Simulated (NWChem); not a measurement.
|  | SMILES | formula | geometry optimised at |
|---|---|---|---|
| A | F[C@@H]1C[C@H]1F | C3H4F2 | B3LYP/6-31G* (spherical d) |
| B | [SiH3]C1=CCO1 | C3H6OSi | B3LYP/6-31G* (spherical d) |
| C | C(C(F)F)=C | C3H4F2 | B3LYP/6-31G* (spherical d) |
| D | CC#C[SiH2]O | C3H6OSi | B3LYP/6-31G* (spherical d) |

Task: Rank by dipole moment, lowest first, as NWChem gives it at PW6B95/def2-SVP. Flexible species stand in one conformer each, which need not be the lowest.

Result: A (1.10 D), B (1.52 D), C (2.12 D), D (2.71 D)
